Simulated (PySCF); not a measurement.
Isomers of C8H16, from PySCF 2.14.0, PBE0-D3(BJ)/def2-SVP geometry optimisation, gas phase. One conformer each, no zero-point energy, no frequencies.

Task: Which is lowest in electronic energy at this level?
A. `[CH2:1]1[CH2:2][CH2:3][CH2:4][CH2:5][CH2:6][CH2:7][CH2:8]1` with C8–C1–C2–C3 -64°, C1–C2–C3–C4 -44°, C2–C3–C4–C5 100°, C3–C4–C5–C6 -65° (cyclooctane): A = 2277, B = 2156, C = 1317 MHz, dipole 0.04 D
B. `[CH2:1]=[C:2]([CH3:3])[C:4]([CH3:5])([CH3:6])[CH2:7][CH3:8]` with C1–C2–C4–C5 117°, C2–C4–C7–C8 58°: A = 2092, B = 1762, C = 1578 MHz, dipole 0.50 D
C. `[CH3:1][C@@H:2]1[CH2:3][CH2:4][CH2:5][CH2:6][C@H:7]1[CH3:8]` with C1–C2–C3–C4 179°, C2–C3–C4–C5 55°, C3–C4–C5–C6 -55°, C4–C5–C6–C7 55° (trans-1,2-dimethylcyclohexane): A = 2635, B = 1905, C = 1205 MHz, dipole 0.03 D
D. `[CH2:1]=[CH:2][CH2:3][C@@H:4]([CH3:5])[CH:6]([CH3:7])[CH3:8]` with C1–C2–C3–C4 -121°, C2–C3–C4–C5 67°, C3–C4–C6–C7 -56°: A = 3249, B = 1096, C = 1010 MHz, dipole 0.45 D
E. `[CH3:1][C:2]([CH3:3])=[C:4]([CH3:5])[CH:6]([CH3:7])[CH3:8]` with C2–C4–C6–C7 103° (2,3,4-trimethyl-2-pentene): A = 2791, B = 1353, C = 1135 MHz, dipole 0.12 D
F. `[CH3:1][CH:2]([CH3:3])[CH:4]1[CH2:5][CH2:6][CH2:7][CH2:8]1` with C1–C2–C4–C5 -178°, C2–C4–C5–C6 -160°, C4–C5–C6–C7 42°, C5–C6–C7–C8 -34°, C6–C7–C8–C4 13°: A = 3660, B = 1357, C = 1067 MHz, dipole 0.05 D

Result: C. That is trans-1,2-dimethylcyclohexane (`C[C@@H]1CCCC[C@H]1C`), 7.6 kcal/mol below the next.

```
             SMILES                                                 mapped SMILES      E (Eh)  relative (kcal/mol)  relative (kJ/mol)  dipole (D)
C[C@@H]1CCCC[C@H]1C   [CH3:1][C@@H:2]1[CH2:3][CH2:4][CH2:5][CH2:6][C@H:7]1[CH3:8]  -313.92012                  0.0                0.0        0.03
       CC(C)C1CCCC1    [CH3:1][CH:2]([CH3:3])[CH:4]1[CH2:5][CH2:6][CH2:7][CH2:8]1  -313.90800                  7.6               31.8        0.05
         C1CCCCCCC1    [CH2:1]1[CH2:2][CH2:3][CH2:4][CH2:5][CH2:6][CH2:7][CH2:8]1  -313.90255                 11.0               46.1        0.04
    CC(C)=C(C)C(C)C    [CH3:1][C:2]([CH3:3])=[C:4]([CH3:5])[CH:6]([CH3:7])[CH3:8]  -313.88090                 24.6              103.0        0.12
    C=C(C)C(C)(C)CC   [CH2:1]=[C:2]([CH3:3])[C:4]([CH3:5])([CH3:6])[CH2:7][CH3:8]  -313.87796                 26.5              110.7        0.50
 C=CC[C@@H](C)C(C)C  [CH2:1]=[CH:2][CH2:3][C@@H:4]([CH3:5])[CH:6]([CH3:7])[CH3:8]  -313.87372                 29.1              121.8        0.45
```

As drawn, the highest has a C=C bond outside aromatic rings, which the lowest lacks.

Time and hardware: 6 timed runs behind this (PBE0-D3(BJ)/def2-SVP geometry optimisation; inputs of 24 atoms) took 59 s to 5.1 min of wall time each (median 88 s), on one thread (processor not recorded).
